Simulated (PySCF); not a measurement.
**How methods differ on the ionisation energy of Bh⁹¹⁺**

Bh⁹¹⁺ [Ne] 3s2 3p4 [3p1/2^2 3p3/2^2, M_J = 2] → Bh⁹²⁺ [Ne] 3s2 3p3 [3p1/2^2 3p3/2^1, M_J = 3/2], as a difference of total energies. Computed with PySCF 2.14 in an even-tempered Gaussian basis (17 s from 43 bohr⁻², ratio 2.4; 15 p from 55 bohr⁻², ratio 2.4; 4 d from 190 bohr⁻², ratio 2.6; 4 f from 280 bohr⁻², ratio 2.6), with the two-component X2C-1e Hamiltonian. Correlated levels: 1s2 frozen; the 44 highest virtual spinors dropped. "Screened" scales the spin-orbit matrix elements by Boettger's factors to mimic the two-electron term; Breit and QED terms are absent.

```json
{"method": "GHF (spin-free)", "ionisation energy (eV)": "14858.9"}
{"method": "GMP2 (spin-free)", "ionisation energy (eV)": "14860.5"}
{"method": "GHF (screened spin-orbit)", "ionisation energy (eV)": "14320.1"}
{"method": "GMP2 (screened spin-orbit)", "ionisation energy (eV)": "14321.0"}
```

Breit and QED terms and the two-electron picture change are absent.

The spin-free rows relax to the high-spin LS determinant and lack the spin-orbit shift.

The labels give the starting determinants; with spin-orbit coupling the two ends relaxed to ⟨J²⟩ = 6.00, ⟨L²⟩ = 3.53, ⟨S²⟩ = 1.56 and ⟨J²⟩ = 3.75, ⟨L²⟩ = 2.80, ⟨S²⟩ = 1.58.

For comparison: 14300 ± 300 eV (theoretical estimate listed by NIST; NIST Atomic Spectra Database, ionization energies).
